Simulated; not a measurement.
A set of 12 reactions (isomerisation), with CCSD(T)/CBS values in kJ/mol:

```
                                      reaction      ΔE
                 `CC#CC` → `C1[C@H]2C[C@@H]12`    75.1
         `C[SiH2]BO[SiH3]` → `CBO[SiH2][SiH3]`   -31.3
                       `S[Si]S` → `[SiH2]1SS1`    12.9
 `C[CH2][Al]([Cl])[Cl]` → `[AlH2][CH2]C(Cl)Cl`   439.6
       `[GeH3][CH2]CBr` → `[CH3][GeH2][CH2]Br`   -26.3
`N[SiH](O)[Si](N)(O)O` → `N[SiH2]O[Si](N)(O)O`  -154.6
           `B/C([SiH3])=C\Cl` → `Cl[SiH]1CBC1`  -244.7
          `O[C@@H]1S[Si@@H]1O` → `O=CS[SiH2]O`   -58.2
      `C#[C][AlH][NH2]` → `[CH]1=N[CH2][AlH]1`   160.4
            `C[BH][AlH][OH]` → `OB[CH2][AlH2]`   -57.8
`F[Si@@H]1O[C@H]1[SiH3]` → `O=C[SiH](F)[SiH3]`    48.9
              `C[SiH](F)C#N` → `N=C1[SiH2]C1F`   486.2
```

Isolated molecules relaxed with PBE0-D4/def2-TZVP; ΔE leaves out vibrations. CBS: MP2 limit from def2 TZ/QZ plus the TZ coupled-cluster correction, frozen cores. Small cases extrapolate CCSD(T) itself. DFT in def2-TZVPP. B3LYP here is the variant with VWN-RPA as its local correlation; programs differ in this. For Br, Ge outer-core shells are correlated without core-valence functions, which leaves a few kJ/mol of doubt a bond. Scalar relativity is left out up to krypton. Each species was taken in one conformer, which may not be the lowest. Close contacts that the SMILES don't draw, and that count in the energies: Cl···Al 2.53 Å in `[AlH2][CH2]C(Cl)Cl`; Al···N 2.37 Å in `[CH]1=N[CH2][AlH]1`.

Task: Give the mean, mean absolute and largest difference (level minus CCSD(T)/CBS, kJ/mol) for: r2SCAN-D4, PBE0-D4, B3LYP-D4, ωB97X-V, B2PLYP, PBE, PBE0, HF/def2-TZVPP, SCS-MP2/def2-TZVPP, CCSD/def2-TZVPP, MP2/def2-QZVPP, SCS-MP2/def2-QZVPP, MP2/CBS(def2), CCSD/CBS(def2). (Estimate.)

Result: the program gave:
```tsv
level	mean	mean absolute	largest
r2SCAN-D4	-8.0	8.8	-38.0
PBE0-D4	-11.2	15.3	-52.2
B3LYP-D4	-1.7	11.0	-25.2
ωB97X-V	-8.0	8.9	-24.2
B2PLYP	1.2	5.2	-13.1
PBE	-11.5	18.6	-73.2
PBE0	-10.3	14.6	-51.5
HF/def2-TZVPP	8.3	21.6	45.1
SCS-MP2/def2-TZVPP	2.2	6.6	24.8
CCSD/def2-TZVPP	1.3	4.7	9.9
MP2/def2-QZVPP	1.0	8.3	21.1
SCS-MP2/def2-QZVPP	2.8	6.7	25.2
MP2/CBS(def2)	1.3	9.0	20.4
CCSD/CBS(def2)	2.0	3.2	9.3
```

The largest T1 diagnostic in the set is 0.016, for `O=CS[SiH2]O` (customary mark 0.02).

CCSD(T)/CBS is a level of theory with its own doubt, and the functionals carry their triple-zeta basis error, so these figures describe this set and don't rank the functionals.

Wall-clock times of runs on species here (5 to 15 atoms): PBE0-D4/def2-TZVPP single point (24 runs), 1.5 to 11 s each on 2 to 4 threads, plus one NVIDIA H100 GPU for 2 of the runs; wB97X-V/def2-TZVPP single point (24 runs), 4.1 to 19 s each on 2 to 4 threads, plus one NVIDIA H100 GPU for 2 of the runs; PBE0-D4/def2-TZVP relaxation (24 runs), 8 s to 3.9 min each on 2 to 4 threads, plus one NVIDIA H100 GPU for 4 of the runs; CCSD(T)/def2-QZVPP single point (2 runs), 5.6 to 11 min each on 2 threads. They ran on various AMD EPYC, Arm Neoverse and Intel Xeon processors (where recorded). Some hosts and some GPUs were shared, and the program was a development build.
